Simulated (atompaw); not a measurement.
## Plane-wave convergence, PAW (atompaw) potential for Ho (Z = 67)

```json
{
 "Element": "holmium (Ho)",
 "Generator": "atompaw 4.2.0.5",
 "Type": "PAW",
 "Functional": "LDA (PW92)",
 "Relativity": "scalar-relativistic",
 "Frozen core": "[Kr] 4d10 4f10",
 "Valence charge": "11",
 "Reference configuration": "5s2 5p6 5d1 6s2 6p0",
 "Partial waves": "5s (bound): rc 2.05 bohr; 6s (bound): rc 2.65 bohr; 5p (bound): rc 1.85 bohr; 6p (bound, empty): rc 2.60 bohr; 5d (bound): rc 2.65 bohr; 5d channel at 0.8 Ry: rc 2.65 bohr",
 "Local potential": "bessel scheme, radius 2.25 bohr",
 "Core correction": "smooth core density matched at 1.80 bohr",
 "Augmentation charge": "sinc compensation charge, radius 2.35 bohr; PAW radius 2.65 bohr; waves and projectors: custom rrkj gramschmidtortho"
}
```

The pseudo-atom Hamiltonian at the reference potential is diagonalised in spherical Bessel functions j_l(qr) that vanish at 20 bohr, with q² up to the cutoff. All-electron valence levels (Ry): 5s -4.0089, 6s -0.3294, 5p -2.1497, 6p -0.1021, 5d -0.1738.

Question: How do the lowest levels (Ry) of each channel move with the cutoff, and are there ghosts?

Answer:

```
cutoff (Ry)     s #1     s #2    s #3     p #1     p #2     d #1    f #1  Σ f·Δε (mRy)
          8  -3.9512  -0.3292  0.0008  -2.0701  -0.0693  -0.1515  0.0998         615.7
         10  -3.9955  -0.3293  0.0008  -2.0878  -0.0738  -0.1669  0.0998         404.8
         12  -4.0067  -0.3294  0.0007  -2.1025  -0.0802  -0.1724  0.0998         289.1
         15  -4.0084  -0.3294  0.0007  -2.1285  -0.0947  -0.1736  0.0998         128.3
         18  -4.0085  -0.3294  0.0007  -2.1420  -0.1005  -0.1737  0.0998          47.0
         21  -4.0087  -0.3294  0.0007  -2.1477  -0.1017  -0.1738  0.0998          12.3
         30  -4.0089  -0.3294  0.0007  -2.1493  -0.1020  -0.1738  0.0998           2.1
         35  -4.0089  -0.3294  0.0007  -2.1495  -0.1020  -0.1738  0.0998           1.2
         40  -4.0089  -0.3294  0.0007  -2.1496  -0.1020  -0.1738  0.0998           0.6
         45  -4.0089  -0.3294  0.0007  -2.1496  -0.1020  -0.1738  0.0998           0.3
         50  -4.0089  -0.3294  0.0007  -2.1496  -0.1021  -0.1739  0.0998           0.3
        400  -4.0089  -0.3294  0.0007  -2.1496  -0.1021  -0.1739  0.0998           0.0
```

Result: no extra level below or beside the all-electron valence levels (s, p, d, f tested); 10 mRy is reached at 25 Ry and 1 mRy at 40 Ry.

The atompaw run behind this took 21 s (wall time) on one thread (processor not recorded).
